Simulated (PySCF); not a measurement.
Isomers of C5H9BO2, one conformer each; single-point electronic energies without zero-point terms and without any empirical dispersion term.

All values: PBE0/pcSseg-1 (PySCF, non-relativistic), each on one gas-phase PBE0-D3(BJ)/def2-SVP geometry that isn't relaxed in the solvent. The solvent is an IEF-PCM continuum (Bondi radii, 1.10 Å for H, scaled by 1.2). Only the electrostatic response of the medium enters.

```json
{"isomer": "`C=C(C)C(=C)B(O)O`", "relative energy, gas (kJ/mol)": "0.0", "dipole (D)": "1.32"}
{"isomer": "`C1COB(C2CC2)O1`", "relative energy, gas (kJ/mol)": "20.0", "dipole (D)": "1.65"}
{"isomer": "`OB(O)[C@@]12CC[C@@H]1C2`", "relative energy, gas (kJ/mol)": "36.3", "dipole (D)": "2.54"}
{"isomer": "`OB(O)[C@@H]1C[C@@H]2C[C@@H]21`", "relative energy, gas (kJ/mol)": "48.6", "dipole (D)": "1.57"}
{"isomer": "`C([C@@H]1COBO1)C=C`", "relative energy, gas (kJ/mol)": "52.0", "dipole (D)": "2.34"}
{"isomer": "`B1OC[C@@H](C2CC2)O1`", "relative energy, gas (kJ/mol)": "56.3", "dipole (D)": "2.60"}
{"isomer": "`CCC1=CC=[O+][BH2-]O1`", "relative energy, gas (kJ/mol)": "117.6", "dipole (D)": "4.97"}
{"isomer": "`C=C=CB(OC)OC`", "relative energy, gas (kJ/mol)": "140.2", "dipole (D)": "1.29"}
```

Task: How do the relative energies look in benzene (ε = 2.271)?

Result: 
```tsv
isomer	relative energy, solvent (kJ/mol)	E(solvent) − E(gas) (kJ/mol)	dipole in solvent (D)
`C=C(C)C(=C)B(O)O`	0.0	-13.2	1.56
`C1COB(C2CC2)O1`	24.5	-8.8	1.83
`OB(O)[C@@]12CC[C@@H]1C2`	33.9	-15.6	2.76
`OB(O)[C@@H]1C[C@@H]2C[C@@H]21`	49.5	-12.3	1.79
`C([C@@H]1COBO1)C=C`	55.9	-9.3	2.59
`B1OC[C@@H](C2CC2)O1`	60.2	-9.3	2.90
`CCC1=CC=[O+][BH2-]O1`	117.8	-13.0	5.64
`C=C=CB(OC)OC`	144.3	-9.1	1.43
```

The order is unchanged. Conformers: `[CH2:1]=[C:2]([CH3:3])[C:4](=[CH2:5])[B:6]([OH:7])[OH:8]` with C1–C2–C4–C5 179°, C4–B6–O7–H 178°, C4–B6–O8–H 6°; `[CH2:1]1[CH2:2][O:3][B:4]([CH:5]2[CH2:6][CH2:7]2)[O:8]1` with O3–B4–C5–C6 -37°; `[OH:1][B:2]([OH:3])[C@@:4]12[CH2:5][CH2:6][C@@H:7]1[CH2:8]2` with H–O1–B2–O3 -2°, O1–B2–O3–H -1°, O1–B2–C4–C5 -172°; `[OH:1][B:2]([OH:3])[C@@H:4]1[CH2:5][C@@H:6]2[CH2:7][C@H:8]12` with H–O1–B2–O3 0°, O1–B2–O3–H 179°, O1–B2–C4–C5 3°; `[CH2:1]=[CH:2][CH2:3][C@@H:4]1[CH2:5][O:6][BH:7][O:8]1` with C1–C2–C3–C4 -113°, C2–C3–C4–C5 -67°; `[BH:1]1[O:2][CH2:3][C@@H:4]([CH:5]2[CH2:6][CH2:7]2)[O:8]1` with C3–C4–C5–C6 -91°; `[CH3:1][CH2:2][C:3]1=[CH:4][CH:5]=[O+:6][BH2-:7][O:8]1` with C1–C2–C3–C4 167°, C3–C4–C5–O6 -13°, C5–O6–B7–O8 37°, O6–B7–O8–C3 -38°, C2–C3–O8–B7 -168°; `[CH2:1]=[C:2]=[CH:3][B:4]([O:5][CH3:6])[O:7][CH3:8]` with C2–C3–B4–O5 -179°, C3–B4–O5–C6 0°, C3–B4–O7–C8 -179°. `OB(O)[C@@]12CC[C@@H]1C2` gains most from the continuum, while `CCC1=CC=[O+][BH2-]O1` has the largest gas-phase dipole. The gains span 6.8 kJ/mol, the gas-phase energies 140.2 kJ/mol.

Time and hardware: 16 timed runs behind this (PBE0/pcSseg-1 NMR shielding; inputs of 17 atoms) took 21 to 57 s of wall time each (median 39 s), on one thread of various Arm Neoverse processors. The hosts were shared with other jobs, which can slow a run.
